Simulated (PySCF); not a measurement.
**TDDFT excited states: C3H8OSSi**

Compound: C₃H₈OSSi.
Cartesian coordinates in Å at the GFN2-xTB level; atoms count from 1:
```xyz
14
C3H8OSSi angstrom
C      2.7937   -0.0992    0.3160
C      1.5296   -0.2549    0.6727
Si     0.0943   -0.1586   -0.5267
S     -0.1601    1.8484   -1.3130
O     -1.1674   -0.5478    0.4127
C     -2.5333   -0.4652    0.1219
H      3.6070   -0.1521    1.0230
H      3.0732    0.0910   -0.7072
H      1.2957   -0.4462    1.7121
H      0.2055   -0.9460   -1.7474
H     -0.0572    2.4687   -0.1468
H     -2.8418   -1.3170   -0.4874
H     -3.0787   -0.4785    1.0657
H     -2.7613    0.4568   -0.4179
```

Level of theory: TDDFT CAM-B3LYP/def2-SVPD, vertical, gas phase, core orbitals frozen in the response (PySCF).

Problem. What does the calculation give for the low-lying excited states?

Solution. 

```csv
state,λ (nm),E (eV),f,"main configurations (H = HOMO, L = LUMO)"
S1,202.5,6.12,0.069,H→L (87%)
S2,195.1,6.36,0.0040,"H→L+1 (40%), H→L+4 (38%)"
S3,184.3,6.73,0.0093,"H-3→L (51%), H-4→L (13%), H-1→L (8%)"
S4,178.0,6.96,0.109,"H-1→L (59%), H-3→L (12%), H→L+2 (12%)"
S5,175.0,7.08,0.084,"H→L+2 (28%), H-1→L (26%), H→L+1 (16%)"
S6,170.4,7.28,0.078,"H→L+2 (23%), H→L+3 (16%), H-2→L (16%)"
S7,166.4,7.45,0.137,"H-2→L (56%), H-1→L+1 (11%), H→L+3 (11%)"
S8,164.2,7.55,0.020,"H-1→L+2 (41%), H→L+3 (15%), H-1→L+3 (12%)"
```

Triplets, Tamm–Dancoff:

```csv
state,E (eV),λ (nm),"main configurations (H = HOMO, L = LUMO)"
T1,4.23,293.1,"H-1→L (41%), H-2→L (27%), H→L (17%)"
T2,5.81,213.2,"H→L (41%), H→L+1 (18%), H→L+4 (10%)"
T3,5.94,208.7,"H→L+4 (25%), H→L+1 (19%), H-3→L (17%)"
```

The lowest singlet lies at 6.12 eV (202 nm, ultraviolet) and is of moderate strength; its leading configuration is HOMO→LUMO (87%). The strongest level in the table is S7 at 7.45 eV (166 nm, f = 0.137). Löwdin shares by element: HOMO sulfur 72%, carbon 6% or more, hydrogen 6% or more, silicon 6%; LUMO carbon 58% or more, silicon 12%, sulfur 9% (atoms not listed hold the other 21%). The listed states span 1.43 eV, and the widest gap between neighbours is 0.37 eV (S2 to S3). Orbital energies (eV): HOMO-3 -10.04, HOMO-2 -9.82, HOMO-1 -9.38, HOMO -8.66, LUMO 0.39, LUMO+1 1.20, LUMO+2 1.44. The oscillator strengths of these states sum to 0.511; summed over the whole spectrum of an exact calculation they would give the number of electrons, 64 (Thomas–Reiche–Kuhn). Only the lowest 8 singlets were computed, as vertical energies without vibronic structure.

One conformer stands for the species.

The TDDFT CAM-B3LYP/def2-SVPD run behind this (14 atoms in its input) needed 77 s (wall time) on one thread of Intel Xeon at 2.5 GHz, with a peak memory of 0.91 GiB. The host was shared with other jobs.
